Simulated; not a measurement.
Values are calculated unless marked as measured or tabulated.
Neutral berkelium, configuration [Rn] 5f7.5 6d0.5 7s2 7p1 (fractional occupations, a model configuration).

Level of theory: Dirac Kohn-Sham, PBE, spin-unpolarised, spherical densities, point nucleus; open shells fill j = l - 1/2 first (a radial shooting solver on a logarithmic mesh with Libxc functionals).

Energy parts (eV):
part                       energy
total                  -876995.67
kinetic                1112304.14
electron-nucleus      -2298584.66
Hartree                 323672.73
exchange-correlation    -14387.89

Orbitals (lengths in bohr, moments of r in powers of bohr; r(90%) holds 90 % of the orbital's charge):
| orbital | occ. | eigenvalue (eV) | <r^4> | r(90%) | <r> | <1/r> |
|---|---|---|---|---|---|---|
| 1s1/2 | 2 | -132018.4 | 1.462e-07 | 0.0234 | 0.01257 | 136.2 |
| 2s1/2 | 2 | -25168.48 | 0.00001930 | 0.0826 | 0.05193 | 34.81 |
| 2p1/2 | 2 | -24297.82 | 0.00001088 | 0.0712 | 0.04175 | 34.64 |
| 2p3/2 | 4 | -19295.36 | 0.00002260 | 0.0857 | 0.05271 | 24.24 |
| 3s1/2 | 2 | -6465.370 | 0.0006860 | 0.201 | 0.1356 | 12.56 |
| 3p1/2 | 2 | -6071.867 | 0.0005770 | 0.193 | 0.1270 | 12.44 |
| 3p3/2 | 4 | -4903.040 | 0.0009812 | 0.220 | 0.1467 | 9.677 |
| 3d3/2 | 4 | -4297.876 | 0.0006122 | 0.196 | 0.1261 | 9.581 |
| 3d5/2 | 6 | -4068.586 | 0.0007099 | 0.203 | 0.1317 | 9.058 |
| 4s1/2 | 2 | -1703.495 | 0.01355 | 0.420 | 0.2933 | 5.385 |
| 4p1/2 | 2 | -1523.893 | 0.01364 | 0.422 | 0.2909 | 5.265 |
| 4p3/2 | 4 | -1211.048 | 0.02191 | 0.474 | 0.3288 | 4.319 |
| 4d3/2 | 4 | -930.8120 | 0.02227 | 0.478 | 0.3234 | 4.144 |
| 4d5/2 | 6 | -874.4790 | 0.02528 | 0.494 | 0.3344 | 3.960 |
| 4f5/2 | 6 | -505.4274 | 0.02461 | 0.491 | 0.3190 | 3.713 |
| 4f7/2 | 8 | -490.1005 | 0.02614 | 0.499 | 0.3243 | 3.643 |
| 5s1/2 | 2 | -393.0738 | 0.2284 | 0.848 | 0.6012 | 2.426 |
| 5p1/2 | 2 | -320.7100 | 0.2679 | 0.884 | 0.6216 | 2.311 |
| 5p3/2 | 4 | -241.9653 | 0.4345 | 0.997 | 0.7015 | 1.953 |
| 5d3/2 | 4 | -136.8614 | 0.6876 | 1.12 | 0.7722 | 1.735 |
| 5d5/2 | 6 | -125.1111 | 0.7924 | 1.16 | 0.7996 | 1.663 |
| 5f5/2 | 6 | -12.0389 | 5.393 | 1.82 | 1.147 | 1.160 |
| 5f7/2 | 1.5 | -10.4469 | 6.279 | 1.88 | 1.181 | 1.128 |
| 6s1/2 | 2 | -61.3671 | 5.303 | 1.86 | 1.312 | 1.026 |
| 6p1/2 | 2 | -39.6955 | 8.437 | 2.09 | 1.457 | 0.9125 |
| 6p3/2 | 4 | -26.6369 | 16.17 | 2.46 | 1.704 | 0.7590 |
| 6d3/2 | 0.5 | -4.1720 | 144.9 | 4.24 | 2.702 | 0.4804 |
| 6d5/2 | 0 | -3.4137 | 198.9 | 4.59 | 2.904 | 0.4466 |
| 7s1/2 | 2 | -5.8463 | 318.6 | 5.21 | 3.569 | 0.3526 |
| 7p1/2 | 1 | -2.4331 | 1011 | 6.95 | 4.645 | 0.2689 |
| 7p3/2 | 0 | -1.5349 | 2176 | 8.43 | 5.603 | 0.2219 |

The highest occupied level is 7p1/2 at -2.433 eV. The configuration is held as typed, so some empty levels lie below it. Summed over all electrons, <r^2> = 106.8 bohr^2, which gives a Langevin (diamagnetic) susceptibility term of -84.6 x 10^-6 cm^3/mol. The density falls to 0.001 e/bohr^3 at r = 5.39 bohr.

The calculation behind this took 0.17 s of wall time on one thread (processor not recorded).
